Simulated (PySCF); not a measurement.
C6H12NO (doublet state).
Z-matrix (Å and degrees, GFN2-xTB geometry), rows numbered from 1:
```
C 
C   1  1.4728
C   2  1.4304  1  119.96
O   3  1.2344  2  122.09  1     2.16
N   3  1.3804  2  117.62  1  -177.81
C   5  1.4407  3  124.02  2     0.22
C   5  1.4451  3  118.26  2  -174.06
C   7  1.5280  5  112.29  3   102.55
H   1  1.0937  2  110.89  3  -117.00
H   1  1.0874  2  109.51  3     3.75
H   1  1.0931  2  110.73  3   125.09
H   2  1.0760  1  118.27  3   176.88
H   6  1.0950  5  112.05  3   -68.77
H   6  1.0887  5  108.62  3   171.74
H   6  1.0920  5  110.96  3    53.22
H   7  1.0954  5  109.04  3  -135.00
H   7  1.0921  5  106.53  3   -17.36
H   8  1.0870  7  109.77  5   -59.01
H   8  1.0866  7  109.82  5  -178.46
H   8  1.0881  7  111.16  5    61.34
```

The hyperfine couplings belong to this conformer and change with its torsions.

Identity: `C[CH]C(=O)N(C)CC` [radical].

Method: PySCF 2.14.0, UKS B3LYP, pcH-1 on C H N O, non-relativistic, mean-field spin-orbit, GIAO. Geometry: GFN2-xTB, one conformer, isolated molecule. Couplings are sensitive to structure, and on GFN2-xTB geometries they can be far from those on DFT ones. The SCF solution wasn't tested for stability.

**Question.** What is the g tensor, term by term?

**Answer.** 
| Δg (ppm) | 1 | 2 | 3 |
| --- | --- | --- | --- |
| relativistic mass correction | -168 | -168 | -168 |
| gauge correction | -5 | 37 | 34 |
| orbital Zeeman/spin–orbit | -11 | 1287 | 2501 |
| total | -184 | 1156 | 2367 |

So g = 2.00214, 2.00348, 2.00469 and g_iso = 2.00343; the tensor is rhombic: the two nearest values differ by 47 % of g3 − g1. Axes: g3 points within 12° of the C3–O4 bond.

**Question.** At 9.376 GHz, how far is the centre of the isotropic spectrum from where a free electron (g = 2.002319) resonates?

**Answer.** B = hν/(g μB) with μB/h = 13.99624 MHz/mT gives 334.56 mT for the free electron and 334.37 mT at g_iso, 0.19 mT lower.

**Question.** Average each term over the three axes. Which is largest in size?

**Answer.** The orbital-Zeeman/spin–orbit term 1259, the mass correction -168 and the gauge correction 22 ppm, for a total of 1113 ppm. The orbital-Zeeman/spin–orbit term is the largest in size. The mass correction is the same along every axis, so the anisotropy comes from the other two: their spans along these axes are 42 (gauge) and 2511 ppm (orbital Zeeman/spin–orbit).

**Question.** What effective moment and Curie constant follow for a powder?

**Answer.** With the mean of g² = 4.0137 and S(S+1) = 0.75: μ_eff = √(⟨g²⟩S(S+1)) = 1.735 μB and χT = 0.12505·⟨g²⟩·S(S+1) = 0.376 cm³ K/mol (cgs; spin-Hamiltonian part alone).

**Question.** In a frozen sample, at which fields do the three g values resonate at 9.5, 34, 94 and 263 GHz (hyperfine left aside), and which band first spreads them over more than twice a line width of 0.5 mT?

**Answer.** 
```csv
band,GHz,B(g3) mT,B(g2) mT,B(g1) mT,spread mT
X,9.5,338.58,338.79,339.01,0.43
Q,34.0,1211.77,1212.50,1213.32,1.54
W,94.0,3350.19,3352.22,3354.46,4.27
J,263.0,9373.41,9379.08,9385.36,11.94
```

The spread grows in proportion to the frequency. Q band is the first where it exceeds 1.0 mT.

The largest Mulliken spin populations are on C2 (+0.89), O4 (+0.14), C3 (-0.08) and C1 (-0.07). The positive populations add up to 1.20 and the negative ones to -0.20, together 2S = 1. The angles at C2 add up to 359.9°, so it is planar; its axial dipolar tensor and the negative coupling of its proton fit spin in a p orbital normal to that plane.

The HOMO–LUMO gaps are 7.00 eV among the α and 3.42 eV among the β orbitals.

The run took 2.2 min of wall time (with the writing of density and orbital grids) on one thread, Arm Neoverse V1 (aarch64), no GPU, on a shared host, and the process peaked at 1.1 GiB of memory.
